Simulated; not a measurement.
A structure relaxed at B3LYP-D4/def2-SVP, charge 0, singlet:

```xyz
8

C    -0.058    0.118   -0.261
C    -0.352    0.700   -1.560
Cl    0.971   -1.936    4.308
Cu    0.548   -1.090    2.429
N     0.175   -0.345    0.773
H    -1.292    1.271   -1.513
H    -0.455   -0.095   -2.314
H     0.462    1.376   -1.862
```

(1) Give its formula, name or SMILES and point group.

(2) Summarise the bond lengths by kind (pairs closer than 1.2 times the sum of covalent radii, bridged metal pairs left out).

Answers

(1) Cu(NCMe)Cl (C2H3ClCuN). Point group C3v (tolerance 0.1 Å).

(2) 1 × C–C 1.45 Å; 1 × C–N 1.16 Å; 1 × Cu–N 1.85 Å; 1 × Cl–Cu 2.10 Å; 3 × C–H 1.10 Å. The metal has 2 neighbours: Cl 2.10 Å, N 1.85 Å.

The B3LYP-D4/def2-SVP relaxation behind this (8 atoms in its input) needed 24 s (wall time) on 2 threads of Arm Neoverse V1. The host was shared with other jobs. The program was a development build.
